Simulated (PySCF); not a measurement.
Record of a relaxation.

C3H7NSi2.
Numbering: `[N:1]#[C:2]/[C:3]([SiH3:4])=[CH:5]/[SiH3:6]` (hydrogens: H7, H8, H9 on Si4; H10 on C5; H11, H12, H13 on Si6)

Method: PySCF, PBE0-D3(BJ)/def2-SVP geometry optimisation, gas phase; density fitting, grid level 1; the optimiser is geomeTRIC in internal coordinates, started from a GFN2-xTB structure with every atom displaced at random (about 0.01 Å). The frame can shift and turn from step to step; on so coarse a grid that alone can change the energy by a few meV, and forces under 0.02 eV/Å are noise.

Step 0: E = -20447.8926 eV, largest atomic force 6.581 eV/Å
```
atom  x, y, z in Å  |  force x, y, z in eV/Å
N1     -2.344    2.519    0.063   -4.428   4.867   0.155
C2     -1.597    1.691    0.034    3.408  -3.704  -0.133
C3     -0.684    0.634    0.007    1.370  -0.530  -0.053
Si4    -1.398   -1.091    0.178   -0.857   0.340   0.054
C5      0.639    0.913   -0.128   -0.341  -0.257   0.137
Si6     2.057   -0.313   -0.159   -0.529   0.252   0.324
H7     -0.662   -1.832    1.193    0.425  -0.404   0.419
H8     -1.329   -1.743   -1.130    0.025  -0.370  -0.445
H9     -2.827   -0.926    0.607    0.190  -0.105  -0.069
H10     0.916    1.966   -0.193    0.055   0.310  -0.062
H11     2.423   -0.647    1.233    0.175  -0.095   0.289
H12     1.657   -1.527   -0.864   -0.171  -0.574  -0.289
H13     3.153    0.339   -0.852    0.677   0.271  -0.328
```

Step 1: E = -20448.1391 eV, largest atomic force 0.755 eV/Å
```
atom  x, y, z in Å  |  force x, y, z in eV/Å
N1     -2.341    2.424    0.104    0.438  -0.549  -0.053
C2     -1.557    1.560    0.072   -0.467   0.593   0.022
C3     -0.616    0.484    0.058   -0.048  -0.045   0.054
Si4    -1.338   -1.275    0.120    0.069  -0.140   0.030
C5      0.708    0.762    0.050    0.090   0.102  -0.043
Si6     2.123   -0.479    0.046    0.054  -0.037  -0.049
H7     -0.537   -2.068    1.103   -0.038   0.028  -0.027
H8     -1.245   -1.935   -1.217    0.000   0.058  -0.008
H9     -2.761   -1.206    0.551    0.002   0.036   0.011
H10     0.996    1.825    0.034   -0.029  -0.067   0.027
H11     2.542   -0.795    1.445   -0.026   0.005   0.008
H12     1.710   -1.740   -0.643    0.002   0.038   0.020
H13     3.279    0.139   -0.673   -0.047  -0.024   0.008
```

Step 2: E = -20448.1436 eV, largest atomic force 0.186 eV/Å
```
atom  x, y, z in Å  |  force x, y, z in eV/Å
N1     -2.366    2.400    0.077    0.092  -0.139  -0.029
C2     -1.566    1.557    0.068   -0.091   0.158   0.037
C3     -0.608    0.494    0.072   -0.014   0.046  -0.007
Si4    -1.310   -1.275    0.125    0.001  -0.051   0.003
C5      0.714    0.784    0.058    0.007  -0.071  -0.009
Si6     2.104   -0.485    0.044    0.070   0.039   0.012
H7     -0.507   -2.069    1.102   -0.015   0.002  -0.001
H8     -1.210   -1.909   -1.222   -0.008   0.020  -0.008
H9     -2.733   -1.210    0.555    0.001   0.012   0.008
H10     1.006    1.844    0.047   -0.035  -0.008   0.001
H11     2.517   -0.809    1.443   -0.005  -0.006   0.003
H12     1.657   -1.734   -0.641   -0.005   0.011  -0.002
H13     3.266    0.106   -0.681    0.002  -0.011  -0.008
```

Step 3: E = -20448.1436 eV, largest atomic force 0.336 eV/Å
```
atom  x, y, z in Å  |  force x, y, z in eV/Å
N1     -2.369    2.380    0.056   -0.218   0.204  -0.016
C2     -1.565    1.547    0.067    0.270  -0.196   0.042
C3     -0.608    0.482    0.085    0.045  -0.045  -0.040
Si4    -1.333   -1.278    0.130   -0.006   0.034  -0.012
C5      0.717    0.764    0.064   -0.081   0.009   0.022
Si6     2.135   -0.474    0.044   -0.065   0.002   0.042
H7     -0.547   -2.095    1.098    0.020  -0.021   0.007
H8     -1.250   -1.890   -1.228   -0.008  -0.013  -0.009
H9     -2.753   -1.182    0.565    0.002  -0.016   0.003
H10     0.996    1.826    0.054    0.028   0.059  -0.015
H11     2.555   -0.791    1.443    0.009   0.001  -0.003
H12     1.705   -1.729   -0.638   -0.009  -0.033  -0.010
H13     3.281    0.134   -0.689    0.013   0.015  -0.010
```

Step 4: E = -20448.1454 eV, largest atomic force 0.086 eV/Å
```
atom  x, y, z in Å  |  force x, y, z in eV/Å
N1     -2.368    2.387    0.067   -0.063   0.052  -0.007
C2     -1.563    1.551    0.072    0.068  -0.053   0.002
C3     -0.608    0.485    0.080    0.001  -0.020  -0.007
Si4    -1.324   -1.279    0.123   -0.005   0.012   0.004
C5      0.715    0.772    0.059    0.002   0.007   0.004
Si6     2.124   -0.476    0.050   -0.012   0.003   0.002
H7     -0.525   -2.096    1.082    0.002  -0.004  -0.002
H8     -1.248   -1.889   -1.236   -0.005   0.002  -0.003
H9     -2.742   -1.197    0.570    0.001  -0.006   0.004
H10     0.996    1.834    0.041    0.005   0.008   0.009
H11     2.545   -0.784    1.451    0.001   0.002  -0.002
H12     1.687   -1.735   -0.622    0.001  -0.005  -0.002
H13     3.274    0.120   -0.688    0.004   0.001  -0.002
```

Step 5: E = -20448.1456 eV, largest atomic force under 0.02 eV/Å
```
atom  x, y, z in Å  |  force x, y, z in eV/Å
N1     -2.373    2.381    0.062   -0.008   0.001  -0.004
C2     -1.564    1.548    0.070    0.010   0.004   0.001
C3     -0.606    0.485    0.081   -0.006  -0.006  -0.008
Si4    -1.324   -1.279    0.123    0.002   0.000   0.001
C5      0.716    0.774    0.061    0.003   0.002   0.010
Si6     2.124   -0.475    0.051    0.001   0.001  -0.003
H7     -0.521   -2.099    1.077    0.001  -0.001  -0.004
H8     -1.253   -1.885   -1.238   -0.004   0.002  -0.002
H9     -2.740   -1.198    0.576    0.002  -0.001   0.004
H10     0.997    1.837    0.046   -0.004  -0.005   0.003
H11     2.545   -0.784    1.451    0.002   0.001   0.000
H12     1.686   -1.733   -0.622    0.001   0.003   0.001
H13     3.275    0.121   -0.687    0.000  -0.001   0.000
```

Problem. Summarise the path.

Solution. The energy falls by 5.83 kcal/mol from step 0 to step 5; nine tenths of that is first reached at step 1. It never rises by more than 0.2 meV. The largest force goes from 6.581 to under 0.02 eV/Å. Among the bonds N1≡C2 changes most, from 1.116 to 1.161 Å; the atoms move by 0.100 Å rms after alignment.

What follows is the cost of the whole optimisation. Hardware: an Intel Xeon Platinum 8259CL at 2.50 GHz with one thread, shared host. Cost: 67 s wall, 0.50 GiB resident at most.
